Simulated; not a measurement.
Cost and result for the atomization energy of C$_{2}$H$_{5}$GeN (`[GeH3][N]1C=C1`) (9 atoms, 9 bonds).

```xyz
9

Ge   -0.063   -1.361    0.155
N    -0.771    0.330   -0.271
C    -0.154    1.509    0.428
C     0.205    1.355   -0.779
H    -0.907   -1.945    1.301
H     1.421   -1.255    0.585
H    -0.192   -2.250   -1.094
H    -0.228    2.005    1.378
H     0.688    1.611   -1.704
```

Charge 0, multiplicity 1. Correlated methods include outer-core shells of Ge, which these sets cover unevenly. Scalar relativity is left out up to krypton. All single points use the PBE0-D4/def2-TZVP geometry. Program: an electronic-structure code. All runs use 2 threads of an Arm Neoverse V2 on a shared host. Times are those of one run each, without the atoms' runs, and a repeat can differ threefold. Electronic energies, without spin–orbit coupling; frozen cores. CCSD(T)/CBS adds CCSD(T) − MP2 in def2-TZVPP to the MP2 limit, and its time is that of the two runs behind it. T1 = 0.013; the RHF reference is unstable towards UHF. With those shells the extrapolation isn't a true limit. B3LYP takes the VWN-RPA correlation (the form of Gaussian; ORCA's B3LYP/G). HSE06 is the plane-wave form, built on full-range PBE exchange.

CCSD(T)/CBS is a level of theory with its own doubt, some kJ/mol a heavy atom from the limit and from the frozen cores, so smaller differences don't rank the functionals.

| level | functions | wall time | atomization (kJ/mol) | difference from CCSD(T)/CBS | per bond |
| --- | --- | --- | --- | --- | --- |
| revPBE-D4/def2-TZVPP | 211 | 2.2 s | 2997.5 | 8.2 | 0.9 |
| BLYP-D4/def2-TZVPP | 211 | 2.3 s | 3002.1 | 12.8 | 1.4 |
| PBE0-D4/def2-TZVPP | 211 | 3.1 s | 2997.9 | 8.6 | 1.0 |
| BHLYP-D4/def2-TZVPP | 211 | 3.4 s | 2863.3 | -126.0 | -14.0 |
| HSE06-D4/def2-TZVPP | 211 | 3.5 s | 2999.8 | 10.5 | 1.2 |
| B3LYP-D4/def2-TZVPP (with forces) | 211 | 4.8 s | 2986.9 | -2.4 | -0.3 |
| r2SCAN-D4/def2-TZVPP (with forces) | 211 | 5.5 s | 2988.3 | -1.0 | -0.1 |
| r2SCANh-D4/def2-TZVPP | 211 | 5.5 s | 2960.8 | -28.5 | -3.2 |
| CCSD(T)/def2-SVP | 99 | 6 s | 2794.5 | -194.8 | -21.6 |
| ωB97M-V/def2-TZVPP (with forces) | 211 | 14 s | 2986.9 | -2.4 | -0.3 |
| MP2/def2-QZVPP | 410 | 24 s | 2999.8 | 10.5 | 1.2 |
| CCSD(T)/def2-TZVPP | 211 | 120 s | 2904.0 | -85.3 | -9.5 |
| CCSD(T)/CBS(def2) | – | 2.3 min | 2989.3 | 0.0 | 0.0 |

From PBE to PBE0 (25 % exact exchange), in def2-TZVPP and without D4, the atomization energy moves by −81.5 kJ/mol: exact exchange takes away binding that semilocal exchange gives to molecules. The D4 term adds +27.6 kJ/mol with B3LYP and +14.3 kJ/mol with PBE0; it sums over pairs of atoms, weighted by their polarisabilities, and B3LYP, whose exchange is more repulsive, gets the larger term. In def2-TZVPP, CCSD(T) changes the Hartree–Fock value by +939.1 kJ/mol (the triples alone add +65.3 kJ/mol) and MP2 changes it by +984.4 kJ/mol; breaking electron pairs costs correlation energy, which Hartree–Fock lacks.

For some Ge, Se and Sn compounds the MP2-based and the directly extrapolated limit differ by 10 to 25 kJ/mol.
